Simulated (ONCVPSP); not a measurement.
**lutetium ONCV: all-electron and pseudo phase curves**

```
Element                 : Lu (Z = 71)
Generator               : ONCVPSP 4.0.1
Type                    : optimised norm-conserving Vanderbilt (ONCV)
Functional              : PBE
Relativity              : scalar-relativistic
Frozen core             : [Kr] 4d10 4f14
Valence charge          : 11
Reference configuration : 5s2 5p6 5d1 6s2
Partial waves           : 5s+6s: rc 1.70 bohr, ncon 3, nbas 7, qcut 8.5 1/bohr, 2 projectors; 5p: rc 2.30 bohr, ncon 4, nbas 8, qcut 5.5 1/bohr, 2 projectors, debl 3.1 Ha; 5d: rc 3.40 bohr, ncon 4, nbas 9, qcut 4.5 1/bohr, 1 projector
Local potential         : polynomial inside 1.65 bohr (lpopt 5, dvloc0 2 Ha)
Core correction         : Teter function, fcfact 5, rcfact 1.75
```

The phase is arctan(r·R′/R) of the radial function R(r), unwrapped; energies in Ha, scanned from -4 to 5 Ha. A pole is an energy at which the radial function vanishes at the test radius. The pseudo phase is shifted by a multiple of π to meet the all-electron one at the reference energy, and phase errors are pseudo minus all-electron; the curves can meet again beyond the range given. Levels narrower than the energy grid can be missing from the lists of poles.

```json
{"channel": "s", "radius (bohr)": "1.72", "reference energy (Ha)": "-0.17", "poles, all-electron": "-1.58", "poles, pseudo": "-1.58", "unbroken range about the reference energy with phases within 0.05 rad": "the whole range", "phase error 1 Ha above the reference energy (rad)": "+0.000"}
{"channel": "p", "radius (bohr)": "2.34", "reference energy (Ha)": "-1.16", "poles, all-electron": "-0.97, 3.45", "poles, pseudo": "-0.97, 3.43", "unbroken range about the reference energy with phases within 0.05 rad": "the whole range", "phase error 1 Ha above the reference energy (rad)": "-0.001"}
{"channel": "d", "radius (bohr)": "3.45", "reference energy (Ha)": "-0.06", "poles, all-electron": "0.11, 1.80, 4.65", "poles, pseudo": "0.11, 1.80, 3.80", "unbroken range about the reference energy with phases within 0.05 rad": "below 0.4", "phase error 1 Ha above the reference energy (rad)": "+0.099"}
```

Phases in the d channel:

| E (Ha) | all-electron | pseudo |
| --- | --- | --- |
| -3.98 | 1.456 | 1.456 |
| -3.74 | 1.452 | 1.452 |
| -3.50 | 1.447 | 1.447 |
| -3.26 | 1.442 | 1.442 |
| -3.02 | 1.436 | 1.436 |
| -2.78 | 1.429 | 1.429 |
| -2.54 | 1.422 | 1.422 |
| -2.30 | 1.413 | 1.413 |
| -2.06 | 1.402 | 1.402 |
| -1.82 | 1.389 | 1.389 |
| -1.58 | 1.373 | 1.373 |
| -1.34 | 1.351 | 1.351 |
| -1.10 | 1.321 | 1.321 |
| -0.86 | 1.276 | 1.276 |
| -0.62 | 1.192 | 1.194 |
| -0.38 | 0.972 | 0.975 |
| -0.14 | -0.487 | -0.484 |
| 0.10 | -1.562 | -1.558 |
| 0.34 | -1.867 | -1.845 |
| 0.58 | -2.499 | -2.344 |
| 0.82 | -4.009 | -3.812 |
| 1.06 | -4.437 | -4.381 |
| 1.30 | -4.577 | -4.552 |
| 1.54 | -4.654 | -4.641 |
| 1.78 | -4.708 | -4.707 |
| 2.02 | -4.757 | -4.775 |
| 2.26 | -4.813 | -4.895 |
| 2.50 | -4.900 | -5.529 |
| 2.74 | -5.107 | -7.489 |
| 2.98 | -6.239 | -7.704 |
| 3.22 | -7.437 | -7.775 |
| 3.46 | -7.650 | -7.815 |
| 3.70 | -7.731 | -7.844 |
| 3.94 | -7.777 | -7.868 |
| 4.18 | -7.808 | -7.892 |
| 4.42 | -7.833 | -7.918 |
| 4.66 | -7.855 | -7.949 |
| 4.90 | -7.876 | -7.994 |

Cost: the ONCVPSP run behind this took 5.2 s on one thread (processor not recorded).
